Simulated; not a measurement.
C₃H₅N₂, SMILES c1[nH+][nH]cc1, charge +1.

Coordinates come from a TPSSh-D3(BJ)/def2-SVP optimisation. The isomer is the one that the SMILES or the coordinates give; other isomers of the formula were not compared.

Two levels are set side by side: PBE/def2-SVPD and CAM-B3LYP/def2-SVPD. Energy differences of separate SCF runs at the same geometry; the states with an electron removed or added have multiplicity 2 and 2. Differences are taken from unrounded values.

| quantity | CAM-B3LYP | PBE | PBE minus CAM-B3LYP |
|---|---|---|---|
| vertical ionisation energy (eV) | 15.82 | 15.85 | 0.03 |
| vertical electron affinity (eV) | 4.24 | 4.06 | -0.17 |
| vertical singlet–triplet gap (eV) | 4.64 | 4.75 | 0.11 |
